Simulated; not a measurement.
Level of theory: frozen-core CCSD(T)/cc-pVQZ // r2SCAN-D4/def2-TZVP.

Input:
```yaml
crystal:
  periodic: [false, false, false]
  atoms:
    - { symbol: O, position_ang: [1.938086, -0.283868, 0.269877] }
    - { symbol: C, position_ang: [0.820287, 0.01403, 0.010832] }
    - { symbol: C, position_ang: [-0.616691, -0.123353, 0.078782] }
    - { symbol: O, position_ang: [0.169449, 0.925227, -0.708486] }
    - { symbol: H, position_ang: [-1.17491, 0.298943, 0.907666] }
    - { symbol: H, position_ang: [-1.136222, -0.830979, -0.558671] }
basis:
  gaussian: { orbitals: cc-pVQZ }
correlation:
  method: ccsd_t
```

Output:

```
WARN dft: RAYON_NUM_THREADS=2 ignored (pool sized by the plan → 2); use --threads N
Functional definition: HF
1691 factors; integrals over basis functions are off by at most 1.1e-3 eV
mean field evaluation 1: about -6165.0220 eV, gradient 3.9e1 eV
mean field evaluation 2: about -6165.0228 eV, gradient 3.9e1 eV
mean field evaluation 4: about -6167.8882 eV, gradient 3.6e0 eV
mean field evaluation 8: about -6167.9396 eV, gradient 2.7e-1 eV
mean field evaluation 16: about -6167.8869 eV, gradient 3.6e0 eV
mean field -6167.94012360 eV, -226.6676187622 hartree, gradient 2.9e-6 eV, S^2 0.000000; 0 other end points of the search recorded, 0 dependent functions left out
4 core orbitals not correlated
reference -6167.94012360 eV, -226.6676187622 hartree; 11, 11 occupied and 265, 265 virtual orbitals, 1691 factors
second order -22.79241092 eV of doubles, -0.00000000 eV of singles
cycle   1  -21.89688525 eV  change    9.0e-1 eV  update   1.2e-1
cycle   2  -22.54141606 eV  change   -6.4e-1 eV  update   4.2e-2
cycle   3  -22.69265851 eV  change   -1.5e-1 eV  update   1.8e-2
cycle   4  -22.66748770 eV  change    2.5e-2 eV  update   4.6e-3
cycle   5  -22.66764089 eV  change   -1.5e-4 eV  update   2.1e-3
cycle   6  -22.66886073 eV  change   -1.2e-3 eV  update   6.4e-4
cycle   7  -22.66842601 eV  change    4.3e-4 eV  update   3.3e-4
cycle   8  -22.66829187 eV  change    1.3e-4 eV  update   1.1e-4
cycle   9  -22.66835980 eV  change   -6.8e-5 eV  update   4.7e-5
cycle  10  -22.66835196 eV  change    7.8e-6 eV  update   1.6e-5
perturbative correction -1.09949834 eV, -0.0404058186 hartree
Total energy: -6191.70797389 eV, -227.5410711501 hartree
```

Cost: very roughly 80 core-seconds.
